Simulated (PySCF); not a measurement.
Choosing a molecule for a target property.

All species are isolated and taken at one optimised geometry, non-relativistic unless stated; the electronic structure was computed with PySCF and density fitting.

The conformers computed, where there is a choice (atom-mapped SMILES and torsion angles):
- `[CH3:1][SiH2:2][CH2:3][C:4]#[C:5][CH:6]=[O:7]`: C1–Si2–C3–C4 60°
- `[N:1]#[C:2][Si:3]1([CH:4]=[O:5])[SiH2:6][CH2:7][SiH2:8]1`: C2–Si3–C4–O5 180°
- `[O:1]=[CH:2][CH2:3][CH2:4][O:5][C:6]([F:7])([F:8])[F:9]`: O1–C2–C3–C4 0°, C2–C3–C4–O5 180°, C3–C4–O5–C6 180°, C4–O5–C6–F7 60°
- `[SH:1][c:2]1[cH:3][cH:4][s:5][cH:6]1`: H–S1–C2–C3 0°
- `[CH3:1][CH:2]([CH3:3])[c:4]1[cH:5][cH:6][s:7][n:8]1`: C1–C2–C4–C5 -61°

The conformers of `FC(F)(F)[C@H]1COCO1` and `[H]/N=C\[C@H]1CCC(=S)C1` aren't listed.

(1) Wanted: static isotropic polarisability between 70 au and 90 au (PBE0/def2-SVPD) and electronic spatial extent ⟨r²⟩ about the centre of nuclear charge below 1600 bohr² (PBE0/def2-SVPD), at GFN2-xTB geometries. Which candidate meets both?
A. `O=CCCOC(F)(F)F`
B. `N#C[Si]1(C=O)[SiH2]C[SiH2]1`
C. `C[SiH2]CC#CC=O`
D. `SC1=CSC=C1`

(2) Wanted: lowest singlet excitation below 3.4 eV (TDDFT PBE0/def2-SVPD) and dipole moment above 3.2 D (PBE0/def2-SVPD), at GFN2-xTB geometries. Which candidate meets both?
A. `Sc1ccsc1`
B. `[SiH2]1[Si]([SiH2]C1)(C#N)C=O`
C. `C[SiH2]CC#CC=O`
D. `O=CCCOC(F)(F)F`
E. `CC(C)C1=NSC=C1`

(3) Wanted: HOMO energy below -8.2 eV (PBE0/def2-SVPD) and HOMO–LUMO gap above 6.2 eV (PBE0/def2-SVPD), at GFN2-xTB geometries. Which candidate meets both?
A. `[H]/N=C\[C@H]1CCC(=S)C1`
B. `N#C[Si]1(C=O)[SiH2]C[SiH2]1`
C. `Sc1cscc1`
D. `C[SiH2]CC#CC=O`
E. `FC(F)(F)[C@H]1COCO1`
F. `CC(C)c1nscc1`
G. `O=CCCOC(F)(F)F`

(4) Wanted: smallest rotational constant above 0.74 GHz (GFN2-xTB) and lowest triplet excitation (Tamm–Dancoff) above 3.7 eV (TDA PBE0/def2-SVPD), at GFN2-xTB geometries. Which candidate meets both?
A. `CC(C)C1=NSC=C1`
B. `O=CCCOC(F)(F)F`
C. `Sc1ccsc1`
D. `C[SiH2]CC#CC=O`

Results:

(1) D. Computed values:
| species | static isotropic polarisability | electronic spatial extent ⟨r²⟩ about the centre of nuclear charge |
| --- | --- | --- |
| O=CCCOC(F)(F)F | 58.5 au | 1552 bohr² |
| SC1=CSC=C1 | 84.0 au | 878 bohr² |
| C[SiH2]CC#CC=O | 93.5 au | 1417 bohr² |
| N#C[Si]1(C=O)[SiH2]C[SiH2]1 | 126.1 au | 1688 bohr² |

(2) B. Computed values:
```
                      species  lowest singlet excitation  dipole moment
[SiH2]1[Si]([SiH2]C1)(C#N)C=O                    3.06 eV         3.38 D
               C[SiH2]CC#CC=O                    3.83 eV         4.09 D
               O=CCCOC(F)(F)F                    4.41 eV         3.08 D
                     Sc1ccsc1                    4.93 eV         1.25 D
               CC(C)C1=NSC=C1                    5.68 eV         2.24 D
```

(3) E. Computed values:
```csv
species,HOMO energy,HOMO–LUMO gap
FC(F)(F)[C@H]1COCO1,-8.27 eV,8.77 eV
O=CCCOC(F)(F)F,-8.13 eV,6.86 eV
C[SiH2]CC#CC=O,-7.74 eV,5.97 eV
N#C[Si]1(C=O)[SiH2]C[SiH2]1,-7.41 eV,5.01 eV
CC(C)c1nscc1,-7.29 eV,6.50 eV
[H]/N=C\[C@H]1CCC(=S)C1,-6.46 eV,4.20 eV
Sc1cscc1,-6.33 eV,5.69 eV
```

(4) A. Computed values:
```
       species  smallest rotational constant  lowest triplet excitation (Tamm–Dancoff)
O=CCCOC(F)(F)F                     0.683 GHz                                   3.75 eV
C[SiH2]CC#CC=O                     0.792 GHz                                   3.22 eV
CC(C)C1=NSC=C1                     1.043 GHz                                   4.15 eV
      Sc1ccsc1                     1.249 GHz                                   3.56 eV
```

Cost: 7 timed runs behind this (TDDFT PBE0/def2-SVPD; inputs of 10 to 17 atoms) needed 18 to 71 s of wall time each (median 49 s), on one thread of various Arm Neoverse and Intel Xeon processors (where recorded). Some hosts were shared, so the times are rough.
